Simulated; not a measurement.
Gas-phase electronic energies from the program, PBE0-D4/def2-TZVP geometries. CCSD(T)/CBS is the MP2 limit (def2-TZVPP, def2-QZVPP) plus CCSD(T) − MP2 in def2-TZVPP, frozen cores. Functionals use def2-TZVPP. B3LYP here is the variant with VWN-RPA as its local correlation; programs differ in this. Each species was taken in one conformer, which may not be the lowest.

Reaction (substitution at a C–O bond): `COC1(F)C=C1` + `[SH][Al]([Cl])[Cl]` → `C[S][Al]([Cl])[Cl]` + `OC1(F)C=C1`

```json
{"level": "PBE-D4", "ΔE (kJ/mol)": "-28.4", "difference from CCSD(T)/CBS": "-2.3"}
{"level": "r2SCAN-D4", "ΔE (kJ/mol)": "-24.3", "difference from CCSD(T)/CBS": "1.8"}
{"level": "PBE0-D4", "ΔE (kJ/mol)": "-27.5", "difference from CCSD(T)/CBS": "-1.4"}
{"level": "B3LYP", "ΔE (kJ/mol)": "-21.3", "difference from CCSD(T)/CBS": "4.8"}
{"level": "MP2/def2-TZVPP", "ΔE (kJ/mol)": "-26.0", "difference from CCSD(T)/CBS": "0.1"}
{"level": "CCSD(T)/def2-TZVPP", "ΔE (kJ/mol)": "-20.7", "difference from CCSD(T)/CBS": "5.4"}
{"level": "HF/def2-QZVPP", "ΔE (kJ/mol)": "-14.2", "difference from CCSD(T)/CBS": "11.9"}
{"level": "SCS-MP2/def2-QZVPP", "ΔE (kJ/mol)": "-25.3", "difference from CCSD(T)/CBS": "0.8"}
{"level": "HF/CBS(def2)", "ΔE (kJ/mol)": "-14.2", "difference from CCSD(T)/CBS": "11.9"}
{"level": "MP2/CBS(def2)", "ΔE (kJ/mol)": "-31.4", "difference from CCSD(T)/CBS": "-5.3"}
{"level": "CCSD(T)/CBS", "ΔE (kJ/mol)": "-26.1", "difference from CCSD(T)/CBS": "0"}
```

Largest T1 diagnostic among the species: 0.011.

In def2-TZVPP, CCSD(T) changes the Hartree–Fock value by −6.7 kJ/mol (the triples alone add −1.3 kJ/mol) and MP2 changes it by −12.0 kJ/mol.

CCSD(T)/CBS has its own doubt, a few kJ/mol and more with outer-core shells, so smaller differences from it don't rank the levels.

Wall-clock times of runs on species here (5 to 11 atoms): PBE-D4/def2-TZVPP single point (4 runs), 1.2 to 11 s each; PBE0-D4/def2-TZVPP single point (4 runs), 1.6 to 17 s each; r2SCAN-D4/def2-TZVPP single point (4 runs), 2.6 to 17 s each; PBE0-D4/def2-TZVP relaxation (4 runs), 8.5 to 98 s each; PBE0-D4/def2-TZVP vibrational analysis (3 runs), 32 s to 4.3 min each; CCSD(T)/def2-TZVPP single point (4 runs), 20 s to 3.7 min each. They ran on 2 to 4 threads of AMD EPYC or Arm Neoverse V2. The hosts were shared with other jobs. The program was a development build.
